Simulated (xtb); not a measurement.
C3H3, charge +1, singlet, from a rough starting geometry (a state made from the parent by changing its charge); xtb 6.7.1 with GFN2-xTB.

xtb was given this input:
```
$ xtb mol.xyz --gfn 2 --chrg 1 --opt vtight --json

# file mol.xyz
6

C      1.44528774     0.12946517     0.46049109
C      0.24864965    -0.00056270     0.09891694
C     -1.07784719    -0.10172709    -0.30462581
H      2.44353095     0.24442237     0.83699882
H     -1.50691264     0.64101377    -0.83592794
H     -1.58644770    -0.99944981    -0.20797431
```

Problem. What does xtb print? Leave out banner, timings and long lists.

Solution. 
```
   ID    Z sym.   atoms
    1    6 C      1-3
    2    1 H      4-6

           -------------------------------------------------
          |                Calculation Setup                |
           -------------------------------------------------

           -------------------------------------------------
          |                 G F N 2 - x T B                 |
           -------------------------------------------------

          ...................................................
          :                      SETUP                      :
          :.................................................:
          :  # basis functions                  15          :
          :  # atomic orbitals                  15          :
          :  # shells                            9          :
          :  # electrons                        14          :
          :  max. iterations                   250          :
          :  Hamiltonian                  GFN2-xTB          :
          :  restarted?                      false          :
          :  GBSA solvation                  false          :
          :  PC potential                    false          :
          :  electronic temp.          300.0000000     K    :
          :  accuracy                    1.0000000          :
          :  -> integral cutoff          0.2500000E+02      :
          :  -> integral neglect         0.1000000E-07      :
          :  -> SCF convergence          0.1000000E-05 Eh   :
          :  -> wf. convergence          0.1000000E-03 e    :
          :  Broyden damping             0.4000000          :
          :  net charge                          1          :
          :  unpaired electrons                  0          :
          ...................................................

 iter      E             dE          RMSdq      gap      omega  full diag
   1     -7.4795295 -0.747953E+01  0.105E+01    1.96       0.0  T
   2     -7.4663215  0.132080E-01  0.627E+00    1.32       1.0  T
   3     -7.2170947  0.249227E+00  0.584E+00    2.21       1.0  T
   4     -7.4639423 -0.246848E+00  0.234E+00    1.75       1.0  T
   5     -7.4917911 -0.278488E-01  0.659E-01    1.59       1.0  T
   6     -7.4934780 -0.168695E-02  0.252E-01    1.52       1.0  T
   7     -7.4935613 -0.832901E-04  0.112E-01    1.52       1.0  T
   8     -7.4936085 -0.472122E-04  0.130E-02    1.50       3.1  T
   9     -7.4936095 -0.990612E-06  0.624E-03    1.50       6.5  T
  10     -7.4936097 -0.155687E-06  0.314E-04    1.50     130.1  T
  11     -7.4936097  0.399940E-09  0.424E-04    1.50      96.3  T

   *** convergence criteria satisfied after 11 iterations ***

         :::::::::::::::::::::::::::::::::::::::::::::::::::::
         ::                     SUMMARY                     ::
         :::::::::::::::::::::::::::::::::::::::::::::::::::::
         :: total energy              -7.306458449041 Eh    ::
         :: gradient norm              0.132260432766 Eh/a0 ::
         :: HOMO-LUMO gap              1.501394333536 eV    ::
         ::.................................................::
         :: SCC energy                -7.493609805516 Eh    ::
         :: -> isotropic ES            0.131261161956 Eh    ::
         :: -> anisotropic ES         -0.027969931631 Eh    ::
         :: -> anisotropic XC          0.020838987032 Eh    ::
         :: -> dispersion             -0.001406700949 Eh    ::
         :: repulsion energy           0.187151356474 Eh    ::
         :: add. restraining           0.000000000000 Eh    ::
         :: total charge               1.000000000000 e     ::
         :::::::::::::::::::::::::::::::::::::::::::::::::::::

      -----------------------------------------------------------
     |                   =====================                   |
     |                        A N C O P T                        |
     |                   =====================                   |
[...]
 * total energy  :    -7.3127989 Eh     change       -0.6340467E-02 Eh
 * total energy  :    -7.3083825 Eh     change        0.4416368E-02 Eh
 * total energy  :    -7.3169215 Eh     change       -0.8538950E-02 Eh
 * total energy  :    -7.3170316 Eh     change       -0.1100544E-03 Eh
 * total energy  :    -7.3174167 Eh     change       -0.3851710E-03 Eh
 * total energy  :    -7.3174409 Eh     change       -0.2415363E-04 Eh
 * total energy  :    -7.3174550 Eh     change       -0.1408123E-04 Eh
 * total energy  :    -7.3174631 Eh     change       -0.8182405E-05 Eh
 * total energy  :    -7.3174649 Eh     change       -0.1754167E-05 Eh
 * total energy  :    -7.3174651 Eh     change       -0.2337883E-06 Eh
 * total energy  :    -7.3174652 Eh     change       -0.1197611E-06 Eh
 * total energy  :    -7.3174653 Eh     change       -0.8072906E-08 Eh
   *** GEOMETRY OPTIMIZATION CONVERGED AFTER 13 ITERATIONS ***
         :: total energy              -7.317465255987 Eh    ::
[...]
         :::::::::::::::::::::::::::::::::::::::::::::::::::::

           -------------------------------------------------
          |                Property Printout                |
           -------------------------------------------------

    * Orbital Energies and Occupations

         #    Occupation            Energy/Eh            Energy/eV
      -------------------------------------------------------------
         1        2.0000           -0.9231967             -25.1215
         2        2.0000           -0.8914118             -24.2565
         3        2.0000           -0.8064641             -21.9450
         4        2.0000           -0.7879145             -21.4402
         5        2.0000           -0.7637328             -20.7822
         6        2.0000           -0.7593268             -20.6623
         7        2.0000           -0.7031371             -19.1333 (HOMO)
         8                         -0.6460417             -17.5797 (LUMO)
         9                         -0.4658221             -12.6757
        10                         -0.4192967             -11.4096
        11                         -0.1961209              -5.3367
        12                         -0.0942071              -2.5635
        13                          0.0280757               0.7640
        14                          0.1838983               5.0041
        15                          1.0500481              28.5733
      -------------------------------------------------------------
                  HL-Gap            0.0570954 Eh            1.5536 eV
             Fermi-level           -0.6745894 Eh          -18.3565 eV

     #   Z          covCN         q      C6AA      α(0)
     1   6 C        1.909     0.098    28.664     8.646
     2   6 C        1.961     0.123    28.055     8.554
     3   6 C        2.831     0.078    26.258     8.397
     4   1 H        0.927     0.246     0.892     1.477
     5   1 H        0.925     0.228     0.969     1.540
     6   1 H        0.925     0.228     0.969     1.540

 Mol. C6AA /au·bohr⁶  :        349.147360
 Mol. C8AA /au·bohr⁸  :       9016.194395
 Mol. α(0) /au        :         30.152850

Wiberg/Mayer (AO) data.
largest (>0.10) Wiberg bond orders for each atom

 ---------------------------------------------------------------------------
     #   Z sym  total        # sym  WBO       # sym  WBO       # sym  WBO
 ---------------------------------------------------------------------------
     1   6 C    3.690 --     2 C    2.386     4 H    0.920     3 C    0.306
     2   6 C    3.983 --     1 C    2.386     3 C    1.581
     3   6 C    3.708 --     2 C    1.581     6 H    0.904     5 H    0.904
                             1 C    0.306
     4   1 H    0.939 --     1 C    0.920
     5   1 H    0.948 --     3 C    0.904
     6   1 H    0.948 --     3 C    0.904
 ---------------------------------------------------------------------------

Topologies differ in total number of bonds
Writing topology from bond orders to xtbtopo.mol

molecular dipole:
                 x           y           z       tot (Debye)
 q only:       -0.035      -0.026       0.007
   full:       -0.035      -0.025       0.006       0.111
molecular quadrupole (traceless):
                xx          xy          yy          xz          yz          zz
 q only:        8.699       1.603      -4.307       4.970      -0.198      -4.392
  q+dip:       11.496       2.209      -5.379       6.710      -0.539      -6.118
   full:        9.031       1.595      -4.852       4.965       0.153      -4.179

optimized geometry written to: xtbopt.xyz

           -------------------------------------------------
          | TOTAL ENERGY               -7.317465255987 Eh   |
          | GRADIENT NORM               0.000617397321 Eh/α |
          | HOMO-LUMO GAP               1.553644875061 eV   |
           -------------------------------------------------

normal termination of xtb
```
